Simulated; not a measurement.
Reactions of `N[SiH2]S[SiH](N)F`.

Calculated with an electronic-structure code (gas phase, PBE0-D4/def2-TZVP geometries, no zero-point term in ΔE). CCSD(T)/CBS is the MP2 limit (def2-TZVPP, def2-QZVPP) plus CCSD(T) − MP2 in def2-TZVPP, frozen cores. This one scheme is used for every species. DFT in def2-TZVPP. Elements past krypton have def2 core potentials. For Br, Ge, I, Sn outer-core shells are correlated without core-valence functions, which leaves a few kJ/mol of doubt a bond. Scalar relativity is left out up to krypton. One conformer a species, not always the lowest.

```tsv
reaction	MP2/CBS(def2) (kJ/mol)	PBE-D4 (kJ/mol)	B2PLYP (kJ/mol)
`N[SiH2]S[SiH](N)F` + H₂ → `N[SiH2]S[SiH2]N` + H–F	136	128	135
`N[SiH2]S[SiH](N)F` + H₂ → `N[SiH2]S[SiH2]F` + NH₃	60	53	49
`N[SiH2]S[SiH](N)F` + `F[SiH]1[S][SnH2]1` → `N[Si@@H](F)S[Si@@H](N)F` + `[SiH2]1[S][SnH2]1`	-22	-14	-21
`N[SiH2]S[SiH](N)F` + `N=C(F)S` → `N=C(F)S[SiH2]N` + `N[SiH](F)S`	9	10	3
`N[SiH2]S[SiH](N)F` → `N[Si]F` + `N[SiH2]S`	232	207	197
`N[SiH2]S[SiH](N)F` + `N[SiH](O)O` → `N[Si@H](F)O[Si@@H](N)O` + `N[SiH2]S`	-55	-42	-66
`N[SiH2]S[SiH](N)F` + CH₃OH → `CO[SiH](N)F` + `N[SiH2]S`	-33	-22	-46
`N[SiH2]S[SiH](N)F` + `[GeH3][Br]` → `N[SiH](F)Br` + `N[SiH2][S][GeH3]`	1	9	4
`N[SiH2]S[SiH](N)F` + HI → `N[SiH2]I` + `N[SiH](F)S`	-28	-20	-27
`N[SiH2]S[SiH](N)F` + `N[Si@H](F)O[Si@@H](N)O` → `N[SiH2]O[SiH](N)F` + `N[Si@H](F)S[Si@@H](N)O`	3	0	4
```

**Question.** Give the CCSD(T)/CBS values in the same order. (Best estimate.)

**Answer.** The program gave: 132, 54, -22, 7, 213, -60, -38, 2, -24, 5 kJ/mol.

Largest T1 diagnostic: 0.015, for `F[SiH]1[S][SnH2]1`.

Wall times of runs on species here (2 to 14 atoms): PBE-D4/def2-TZVPP single point (25 runs), 0.1 to 17 s each on 2 to 4 threads, plus one NVIDIA H100 GPU for 6 of the runs; PBE0-D4/def2-TZVP vibrational analysis (19 runs), 0.15 s to 6.4 min each on 2 to 4 threads, plus one NVIDIA H100 GPU for one of the runs. They ran on various AMD EPYC, Arm Neoverse and Intel Xeon processors (where recorded). Some hosts and some GPUs were shared with other jobs. The program was a development build.
